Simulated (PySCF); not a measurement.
**Substituent chemical shifts**

Parent skeleton `[N:1]#[C:2][CH:3]([SiH3:4])[CH:5]=[O:6]`; one hydrogen on atom 3 is replaced by X. Hydrogens on one atom are averaged.

Isolated molecule, non-relativistic Hamiltonian, rapidly exchanging positions averaged, one conformer. GFN2-xTB geometry; shielding tensors at PBE0/pcSseg-1 (GIAO); PySCF 2.14.0 with density-fitted response routines.

Scale: NH3 for ¹⁵N (σref 267.73); ¹³C (σref 186.93), ²⁹Si (σref 349.16), ¹H (σref 31.72) against TMS; H2O for ¹⁷O (σref 336.08) (reference shieldings calculated alike).

(1) Give δ (ppm) for X = tBu, CONH2, CH2SiH3, OCH3, OC2H5, CH2OCH3, OCOCH3, C2H5, COOCH3.

(2) Which position responds most, and to which substituents?

Answers

(1) 
```csv
X,SMILES,N1,C2,C3,Si4,C5,O6,H(Si4),H(C5)
tBu,CC(C)(C)[C@]([SiH3])(C#N)C=O,313.8,124.3,53.3,-61.6,203.3,679.3,4.16,10.11
CONH2,N#C[C@@]([SiH3])(C=O)C(N)=O,318.7,117.4,53.1,-67.8,198.2,676.7,4.42,9.77
CH2SiH3,N#C[C@]([SiH3])(C=O)C[SiH3],314.5,122.8,39.9,-43.7,199.4,682.1,4.15,9.87
OCH3,CO[C@]([SiH3])(C#N)C=O,323.8,117.5,75.1,-45.0,204.6,698.1,4.08,10.10
OC2H5,CCO[C@]([SiH3])(C#N)C=O,323.1,122.6,71.3,-37.4,198.8,681.4,4.26,9.82
CH2OCH3,COC[C@]([SiH3])(C#N)C=O,306.1,122.7,44.1,-55.7,198.5,698.6,4.08,9.72
OCOCH3,CC(=O)O[C@@]([SiH3])(C#N)C=O,326.0,118.2,77.9,-71.9,192.1,646.1,4.63,9.57
C2H5,CC[C@]([SiH3])(C#N)C=O,311.6,123.5,44.5,-49.9,201.2,676.3,4.04,9.95
COOCH3,COC(=O)[C@@]([SiH3])(C#N)C=O,317.4,117.3,47.0,-38.1,199.2,698.9,4.24,10.15
```

(2) O6: from 646.1 ppm with OCOCH3 to 698.9 ppm with COOCH3.

Unscaled 17O shifts of doubly bonded oxygen tend to come out too high, by tens of ppm or more. Experimental scales use liquid or dissolved standards, which lie at an offset from isolated NH3 (liquid NH3: subtract about 20 ppm) and H2O (liquid H2O: subtract about 36 ppm). Unscaled 15N shifts of sp2 nitrogen come out 20 to 40 ppm too high even then.

Run times: 9 timed runs behind this (PBE0/pcSseg-1 NMR shielding; inputs of 15 to 23 atoms) took 28 s to 2.1 min of wall time each (median 65 s), on one thread of Arm Neoverse N1 or Arm Neoverse V1. The hosts were shared, so the times are rough.
